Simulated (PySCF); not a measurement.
The same groups moved round the core (azulene boryl). All species are isolated molecules in the gas phase. One relaxed conformer stands for each flexible species; it need not be the lowest. Strings in code marks are SMILES.

The HOMO–LUMO gap from two functionals at the same geometries (PBE0-D3(BJ)/def2-SVP), both in PySCF: PBE-D3(BJ)/def2-TZVP and PBE0-D3(BJ)/def2-TZVP. 

```tsv
species	PBE-D3(BJ)/def2-TZVP (eV)	PBE0-D3(BJ)/def2-TZVP (eV)
`Bc1cc2cccccc-2c1`	1.61	3.09
`c1(ccc2-c(cc1)ccc2)B`	1.51	2.97
`c1cccc2c(B)ccc-2c1`	2.26	3.77
`Bc1cccc2cccc-2c1`	2.13	3.58
`Bc1ccccc2cccc1-2`	1.48	2.98
```

Over these rows, drawn at random from the members with no instability flagged (it was tested for open shells, ions and some series alone), PBE minus PBE0-D3(BJ): mean -1.48 eV, from -1.51 eV to -1.46 eV.
